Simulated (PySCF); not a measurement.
The aim was a calculation of H$_{3}$FGaNO (SMILES [NH2][Ga]([OH])[F]), singlet, geometry from GFN2-xTB (such geometries of metal compounds can be far from the true shape) with M062X/6-31G, TDA (PySCF).

Input for PySCF:
```python
from pyscf import gto, scf, dft, tdscf

mol = gto.Mole()
mol.atom = '''
    Ga   -0.01707687   -0.00112287    0.00319119
    F     1.68408122   -0.25439457   -0.34559816
    O    -0.58873865   -0.73765140    1.46574547
    H     0.03666738   -1.19762752    2.02747354
    N    -1.03061509    1.06820275   -1.08940212
    H    -2.02100844    0.84794797   -1.06051954
    H    -0.71879204    1.09783163   -2.05564651
'''
mol.basis = '6-31g'
mol.verbose = 4
mol.build()

mf = dft.RKS(mol)
mf.xc = 'm062x'
mf.kernel()
td = mf.TDA()
td.nstates = 5
td.max_cycle = 1
td.kernel()
td.analyze()
```

What the program printed (banner, timings and long lists left out):

```
Excited State   2:      7.36073 eV    168.44 nm  f=0.0489
      27 -> 30       -0.28373
      28 -> 30       -0.60952
      29 -> 31       -0.18087
      29 -> 32        0.11647
Excited State   3:      7.97329 eV    155.50 nm  f=0.2147
      27 -> 30        0.47930
      28 -> 30       -0.28464
      29 -> 31        0.34811
      29 -> 32        0.24766
Excited State   4:      8.15613 eV    152.01 nm  f=0.1971
      27 -> 30       -0.43294
      28 -> 30        0.10551
      29 -> 30       -0.10267
      29 -> 31        0.47025
      29 -> 32        0.26412
Excited State   5:      8.49998 eV    145.86 nm  f=0.1619
      28 -> 30        0.18415
      29 -> 30        0.24216
      29 -> 31       -0.26862
      29 -> 32        0.57707

** Transition electric dipole moments (AU) **
state          X           Y           Z        Dip. S.      Osc.
  1        -0.0546      0.6024      0.0841      0.3729      0.0533
  2        -0.3059     -0.2850     -0.3100      0.2709      0.0489
  3         0.6838     -0.6823     -0.4072      1.0990      0.2147
  4        -0.1090     -0.7248      0.6703      0.9866      0.1971
  5        -0.3542      0.6046     -0.5351      0.7774      0.1619

** Transition velocity dipole moments (imaginary part, AU) **
state          X           Y           Z        Dip. S.      Osc.
  1        -0.0147      0.1442      0.0188      0.0214      0.0665
  2        -0.0742     -0.1045     -0.0459      0.0185      0.0457
  3         0.1305     -0.1704     -0.1531      0.0695      0.1582
  4        -0.0755     -0.1674      0.1046      0.0447      0.0994
  5        -0.0790      0.0275     -0.1463      0.0284      0.0606

** Transition magnetic dipole moments (imaginary part, AU) **
state          X           Y           Z
  1        -0.4617     -0.0756      0.2996
  2        -0.2026      0.2530     -0.0205
  3        -0.0533     -0.0289     -0.4373
  4         0.4105      0.2235     -0.0431
  5         0.1027      0.0422     -0.1006
```

Q: What went wrong, and how is it mended?

A: td.max_cycle is too small. The run doesn't converge: `TD-SCF states [0, 1, 2, 3, 4] not converged.`. Mend: leave the default.
```diff
 td.nstates = 5
-td.max_cycle = 1
 td.kernel()
```
The mended run converges to excitation energies of 5.64, 7.03, 7.24, 7.41 and 8.08 eV; the unconverged ones (5.83, 7.36, 7.97, 8.16 and 8.50 eV) were all too high. The ground-state SCF energy, -2156.08941 Eh, is the same in both runs.
